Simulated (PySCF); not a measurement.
The aim was a calculation of CuF, charge +1, doublet, geometry from GFN2-xTB (such geometries of metal compounds can be far from the true shape) (the multiplicity is a formal guess) with MN15/6-31G** run with PySCF.

Here is a job for PySCF.
```python
from pyscf import gto, scf, dft

mol = gto.M(
    atom='''
Cu   -0.00000000   -0.00000000   -0.40706850
F     0.00000000    0.00000000    1.31166518
''',
    basis='6-31g**',
    spin=1,
    verbose=4,
)

mf = dft.UKS(mol)
mf.xc = 'mn15'
mf.kernel()
```

The log (banner, timings and long lists left out):

```
Traceback (most recent call last):
  File "input.py", line 3, in <module>
  File "site-packages/pyscf/gto/mole.py", line 119, in M
  File "site-packages/pyscf/gto/mole.py", line 2604, in build
  File "site-packages/pyscf/gto/mole.py", line 2392, in nelec
RuntimeError: Electron number 38 and spin 1 are not consistent
Note mol.spin = 2S = Nalpha - Nbeta, not 2S+1
```

Problem. Why isn't this the intended calculation, and what should change?

Solution. The charge was left out. The program stops before any SCF cycle: `RuntimeError: Electron number 38 and spin 1 are not consistent`. Mend: charge=1.
```diff
     basis='6-31g**',
+    charge=1,
     spin=1,
```
The mended run converges to -1739.82953 Eh.
